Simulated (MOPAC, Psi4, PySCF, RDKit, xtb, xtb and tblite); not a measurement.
Two geometries of SMILES c1(ccc(O)cc1)B(O)O (C₆H₇BO₃), relaxed at GFN2-xTB with one dihedral held; other torsions can differ between them too.

Structure A

```
17

O      2.6543     1.3132    -0.6544
B      2.2189     0.1981    -0.0261
O      0.8712     0.0339     0.1010
C      3.2883    -0.8310     0.5120
C      4.6484    -0.5981     0.3054
C      5.6123    -1.4762     0.7588
C      5.2381    -2.6277     1.4420
O      6.1494    -3.5233     1.9077
C      3.8882    -2.8821     1.6623
C      2.9383    -1.9941     1.2015
H      1.9446     1.8843    -0.9511
H      0.5846    -0.7615     0.5457
H      4.9412     0.2951    -0.2241
H      6.6617    -1.2734     0.5854
H      7.0406    -3.2256     1.6876
H      3.6094    -3.7780     2.1944
H      1.8958    -2.2180     1.3887
```

Structure B

```
17

O      2.6364     1.3582    -0.5973
B      2.1860     0.2473     0.0443
O      1.2863    -0.5425    -0.6016
C      2.8963    -0.1821     1.3907
C      3.9574     0.5722     1.8931
C      4.6040     0.2279     3.0631
C      4.1971    -0.8926     3.7784
O      4.7995    -1.2718     4.9371
C      3.1371    -1.6581     3.3027
C      2.5063    -1.3025     2.1286
H      1.9729     1.8877    -1.0343
H      1.0489    -1.3566    -0.1611
H      4.2752     1.4418     1.3389
H      5.4279     0.8273     3.4296
H      5.5153    -0.6599     5.1478
H      2.8285    -2.5239     3.8672
H      1.6831    -1.9160     1.7848
```

Which is lower in energy at the level PBE0-D3(BJ)/def2-SVP // GFN2-xTB in Psi4, and by how much?

A is lower, by 4.81 kcal/mol (dihedral H11–O1–B2–O3: 0° in A, 45° in B).

E(B) − E(A) in kcal/mol at the other levels, on the same two geometries: GFN2-xTB (xtb and tblite) 5.00; PBE0/def2-SVP // GFN2-xTB (Psi4) 4.82; PBE/def2-SVP // GFN2-xTB (Psi4) 4.70; PBE-D3(BJ)/def2-SVP // GFN2-xTB (Psi4) 4.69; UFF // GFN2-xTB (RDKit) -4.12; AM1, restricted, heats of formation // GFN2-xTB (MOPAC) 5.76; PM7, restricted, heats of formation // GFN2-xTB (MOPAC) 3.59; GFN1-xTB // GFN2-xTB (xtb) 4.58; restricted B3LYP/6-31G*, spherical d, density fitting // GFN2-xTB (PySCF) 5.04; restricted Hartree-Fock/6-31G*, spherical d, density fitting // GFN2-xTB (PySCF) 5.15; restricted MP2 (frozen core)/3-21G // GFN2-xTB (PySCF) 5.25; restricted Hartree-Fock/STO-3G // GFN2-xTB (PySCF) 6.92.
